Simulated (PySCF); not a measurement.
## Electron correlation in Si (silicon, neutral)

[Ne] 3s1 3p2 4s1, high-spin 5P determinant (an excited configuration). Computed with PySCF 2.14 in aug-cc-pVQZ-DK (7s6p4d3f2g, 84 functions), with the spin-free X2C one-electron Hamiltonian (Gaussian nucleus). Frozen: [Ne]; 4 electrons correlated.

```csv
level,correlation energy (mhartree)
CCSD,-23.84
(T),-0.46
CCSD(T),-24.30
```

Diagnostics: T1 = 0.013, D1 = 0.0367, largest double amplitude 0.042.

Question: Is a single reference adequate?

Answer: Yes: T1 lies below 0.03 and no double amplitude reaches 0.07.

The PySCF run behind this needed 9.4 s of wall time on one thread of Arm Neoverse V1. The host was shared with other jobs. Work shared with other runs, such as the integrals, isn't counted.
